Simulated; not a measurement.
All-electron atom: the darmstadtium ion Ds13+ in [Hg] 5f14 6p(1/2: 2, 3/2: 1) (not the ground configuration).

Calculated with a radial shooting solver on a logarithmic mesh with Libxc functionals: Dirac Kohn-Sham, BLYP, spin-unpolarised, spherical densities, finite nucleus; Fermi nuclear charge, rms radius 6.05 fm (estimated from 0.836 A^(1/3) + 0.57 fm).

Energy parts (eV):
part                       energy
total                 -1224968.26
kinetic                1713935.93
electron-nucleus      -3339169.84
Hartree                 418534.11
exchange-correlation    -18268.46

Orbitals (lengths in bohr, moments of r in powers of bohr; r(90%) holds 90 % of the orbital's charge):
orbital	occ.	eigenvalue (eV)	<r^4>	r(90%)
1s1/2	2	-182425.4	7.020e-08	0.0193
2s1/2	2	-36902.47	8.525e-06	0.0673
2p1/2	2	-35946.89	4.479e-06	0.0569
2p3/2	4	-26159.90	0.00001273	0.0743
3s1/2	2	-9986.400	0.0003063	0.164
3p1/2	2	-9516.928	0.0002476	0.156
3p3/2	4	-7161.027	0.0005256	0.188
3d3/2	4	-6419.622	0.0003174	0.166
3d5/2	6	-6007.525	0.0003850	0.175
4s1/2	2	-2969.369	0.005778	0.340
4p1/2	2	-2740.271	0.005579	0.338
4p3/2	4	-2074.130	0.01067	0.396
4d3/2	4	-1715.685	0.01018	0.394
4d5/2	6	-1605.919	0.01192	0.409
4f5/2	6	-1134.781	0.009923	0.392
4f7/2	8	-1102.734	0.01068	0.400
5s1/2	2	-908.5133	0.08500	0.662
5p1/2	2	-807.0840	0.09330	0.679
5p3/2	4	-618.7323	0.1774	0.797
5d3/2	4	-470.2692	0.2369	0.859
5d5/2	6	-443.1389	0.2789	0.895
6s1/2	2	-322.8905	1.320	1.31
6p1/2	2	-285.4117	1.652	1.39
5f5/2	6	-268.4920	0.5660	1.08
5f7/2	8	-262.7974	0.6120	1.10
6p3/2	1	-240.5542	2.997	1.61

The highest occupied level is 6p3/2 at -240.55 eV. The electron density at the nucleus is 2.918e+07 e/bohr^3.

Run time: the calculation behind this needed 0.43 s of wall time on one thread (processor not recorded).
